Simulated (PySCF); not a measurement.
Species: In(NMe2Et)H3, C4H14InN.
SMILES: `[H][In]([H])([H])<-[N](C)(C)CC`

Level of theory: TDDFT CAM-B3LYP/def2-SVPD, vertical, gas phase, core orbitals frozen in the response, def2 core potentials past Kr in PySCF 2.14.0, density-fitted response routines. One conformer (not necessarily the lowest) at the PBE0-D3(BJ)/def2-SVP geometry, without solvent, vibrations or thermal averaging. Spin–orbit coupling is left out.

Each state is given a Gaussian of 0.4 eV full width at half maximum, with ε(max) = 2.175×10⁸ f / Δν̃ (Δν̃ the width in cm⁻¹). The width is an assumption, not a result. The curve ends short of the highest state used, and states not computed would add to its high-energy end.

E (eV), ε (L mol⁻¹ cm⁻¹) and a bar:
```
     5.68          0 
     5.75          2 
     5.83          7 
     5.91         24 
     5.99         64 
     6.07        140 
     6.14        234 
     6.22        345 
     6.30        418 #
     6.38        446 #
     6.45        516 #
     6.53        943 #
     6.61       2330 ###
     6.69       5453 #######
     6.77      10623 ##############
     6.84      16035 ######################
     6.92      21009 ############################
     7.00      22221 ##############################
     7.08      19021 ##########################
     7.16      13335 ##################
     7.23       8695 ############
     7.31       5881 ########
     7.39       6796 #########
     7.47      11525 ################
```

(1) Locate the maxima and give the states behind the curve.

(2) On this curve, what absorbance would a 10⁻⁴ mol/L sample give at 193 nm over a 1 cm path?

(3) Coming from long wavelengths, where does ε first pass 100 L mol⁻¹ cm⁻¹?

## Answers

(1) 178 nm (6.98 eV), ε about 22000, made up of S3 (47%) and S4 (53%) (ε in L mol⁻¹ cm⁻¹; maxima over ε = 5, shares over 10%). At its high-energy end, 7.47 eV, the curve is still rising (ε about 12000, from S7). The states used: S1 6.28 eV (f 0.0022); S2 6.35 eV (f 0.0041); S3 6.95 eV (f 0.157); S4 7.01 eV (f 0.179); S5 7.34 eV (f 0.0051); S6 7.51 eV (f 0.0005); S7 7.70 eV (f 0.386); S8 7.96 eV (f 0.142); S9 8.04 eV (f 0.046); S10 8.07 eV (f 0.228).

(2) 193 nm is 6.424 eV, where ε is about 470 L mol⁻¹ cm⁻¹, so A = ε c l ≈ 0.047 (Beer–Lambert, with the gas-phase spectrum and the assumed width).

(3) At about 205 nm (6.03 eV), 0.24 eV below S1.

Hardware: Arm Neoverse V1, one thread (shared host). Cost: 1.7 min wall (with the writing of density and orbital grids), 1.4 GiB resident at most.
